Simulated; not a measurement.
Reaction (cleavage of the Ge–B bond): `CN[BH][GeH3]` + CH₃NH₂ → `C[NH][GeH3]` + `BNC`

Isolated molecules relaxed with PBE0-D4/def2-TZVP; ΔE leaves out vibrations. CCSD(T)/CBS is the MP2 limit (def2-TZVPP, def2-QZVPP) plus CCSD(T) − MP2 in def2-TZVPP, frozen cores. DFT in def2-TZVPP. For Ge outer-core shells are correlated without core-valence functions, which leaves a few kJ/mol of doubt a bond. Scalar relativity is left out up to krypton. One conformer a species, not always the lowest.

`CN[BH][GeH3]`:

Cartesian coordinates in Å:
```
C 1.481 0.867 -0.318
N 0.402 0.368 -1.140
B -0.740 -0.316 -0.767
Ge -1.238 -0.838 1.168
H 1.287 0.624 0.725
H 2.436 0.417 -0.605
H 1.576 1.953 -0.407
H 0.531 0.563 -2.123
H -1.494 -0.627 -1.647
H -2.604 -0.234 1.553
H -1.392 -2.368 1.291
H -0.244 -0.409 2.270
```

CH₃NH₂:

Z-matrix (Å, degrees):
```
C
N 1 1.453
H 1 1.092 2 109.4
H 1 1.100 2 115.4 3 -121.6
H 1 1.092 2 109.4 3 116.8
H 2 1.012 1 110.6 3 62.6
H 2 1.012 1 110.6 3 -179.3
```

`C[NH][GeH3]`:

```xyz
10

C    -0.573   -1.263    0.211
N     0.614   -0.445    0.050
Ge    0.396    1.374   -0.095
H    -0.292   -2.295    0.441
H    -1.241   -1.283   -0.663
H    -1.157   -0.896    1.060
H     1.232   -0.821   -0.655
H     1.788    1.982   -0.322
H    -0.221    1.859    1.228
H    -0.546    1.789   -1.253
```

`BNC`:

Cartesian coordinates in Å:
```
B -0.558 -0.381 1.235
N 0.238 -0.456 0.107
C 0.305 0.500 -0.973
H -1.285 0.563 1.370
H -0.498 -1.261 2.045
H 0.850 -1.248 -0.010
H -0.384 1.318 -0.765
H 1.311 0.917 -1.080
H 0.022 0.047 -1.929
```

CCSD(T)/CBS gives -0.02 eV.

Task: Another level gave +0.05 eV. Which?
A. r2SCAN-D4/def2-TZVPP
B. CCSD(T)/def2-TZVPP
C. PBE0-D4/def2-TZVPP
D. HF/def2-TZVPP

Result: C. PBE0-D4 0.05, CCSD(T)/def2-TZVPP -0.04, r2SCAN-D4 0.00, HF/def2-TZVPP -0.21 eV.

Largest T1 diagnostic among the species: 0.013.

In def2-TZVPP, CCSD(T) changes the Hartree–Fock value by +0.16 eV (the triples alone add +0.01 eV) and MP2 changes it by +0.11 eV.

CCSD(T)/CBS has its own doubt, a few kJ/mol and more with outer-core shells, so smaller differences from it don't rank the levels.

Wall times of runs on species here (7 to 12 atoms): PBE0-D4/def2-TZVPP single point (4 runs), 0.85 to 4.2 s each; r2SCAN-D4/def2-TZVPP single point (4 runs), 1.5 to 7 s each; MP2/def2-QZVPP single point (4 runs), 4.6 to 35 s each; PBE0-D4/def2-TZVP relaxation (4 runs), 4.4 s to 2.6 min each; PBE0-D4/def2-TZVP vibrational analysis (3 runs), 25 s to 2.8 min each; CCSD(T)/def2-TZVPP single point (4 runs), 7 s to 2.7 min each. They ran on 2 to 4 threads of Arm Neoverse V2 or Intel Xeon Platinum 8259CL (where recorded). Some hosts were shared, so the times are rough. The program was a development build.
